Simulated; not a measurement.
Rh2+, 43 electrons, occupied as [Kr] 4d7. Method: Dirac Kohn-Sham, OLYP, spin-unpolarised, spherical densities, point nucleus; open shells are shared between the two j in proportion to 2j + 1; computed with a radial shooting solver on a logarithmic mesh with Libxc functionals.

Normalised radial functions P(r) = r R(r) (large component), r in bohr:

r          3d5/2    4s1/2    4d3/2
0.002848  0.0001   0.1022   0.0000
0.004249  0.0002   0.1392   0.0001
0.006339  0.0006   0.1828   0.0002
0.009457  0.0017   0.2264   0.0007
0.01411   0.0054   0.2538   0.0020
0.02105   0.0161   0.2353   0.0058
0.0314    0.0458   0.1315   0.0161
0.04684   0.1221  -0.0783   0.0420
0.06988   0.2964  -0.3295   0.1000
0.1042    0.6311  -0.4111   0.2077
0.1555    1.1223  -0.0838   0.3533
0.232     1.5713   0.4934   0.4420
0.3461    1.6092   0.5662   0.2993
0.5163    1.0991  -0.2758  -0.1532
0.7703    0.4425  -1.1159  -0.6857
1.149     0.0877  -0.9690  -0.8946
1.728     0.0061  -0.3459  -0.6744
2.578     0.0001  -0.0495  -0.3208
3.846     0.0000  -0.0022  -0.0923

3d5/2: eigenvalue -320.85 eV, 0 radial nodes, <r> = 0.371 bohr, 90 % of the charge inside 0.589 bohr. 4s1/2: eigenvalue -103.53 eV, 3 radial nodes at r = 0.0411, 0.165, 0.465 bohr, <r> = 0.977 bohr, 90 % of the charge inside 1.42 bohr. 4d3/2: eigenvalue -26.016 eV, 1 radial node at r = 0.461 bohr, <r> = 1.43 bohr, 90 % of the charge inside 2.25 bohr.

Timing: the run behind this took 0.16 s of wall time on one thread of Arm Neoverse N1. The host was shared with other jobs, which can slow a run.
